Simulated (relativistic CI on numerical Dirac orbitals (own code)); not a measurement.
Calculated at this level of theory: Dirac-Coulomb-Breit CI, separate exchange-only KLI orbitals for each configuration, QED by a radiative potential, unscaled Slater integrals (own radial code, finite nucleus).

The strongest absorption lines from the ground level of an ion, among the configurations computed and to levels below about 250 eV (vacuum wavelength in nm, gf): 5.5309 (26), 6.6939 (0.24), 6.9117 (0.018), 8.0800 (0.36), 9.9572 (3.7), 11.072 (1.6), 13.585 (1.5), 17.316 (3.1).

**Question.** Which ion is it?
A. Og XIX
B. Cn XIII
C. Fl XV
D. Ds XI

**Answer.** C. Fl XV has 100 electrons and the ground level 5f14.6s2.6p6 1S_0; the strongest line goes to 5f13.6s2.6p6.5g 1P°_1. The pattern of lines fixes the number of electrons, and along that sequence the line energies rise steadily with the charge (about as its square where n changes within one kind of shell, about linearly where n is kept but much faster in heavy ions where fine structure, which grows about as Z⁴, sets the gap, and irregularly where shells cross), which fixes Z. Configurations outside the model, such as inner-shell arrays, can give stronger lines. At this charge energies of transitions that change n are usually good to better than 1 %, and those within a shell (Δn = 0) to a few per cent. Levels and lines within the n = 5 or 6 shells can be off by up to 10 % or somewhat more, and those that change n by about 2 %, since core polarisation is missing.

LS names give the leading component of a level, which can be under half, so a name can repeat, a term be missing and a line seem to break the LS rules.

Timing: the run behind this needed 1.3 s of wall time on one thread of Arm Neoverse V2. The host was shared with other jobs, which can slow a run.
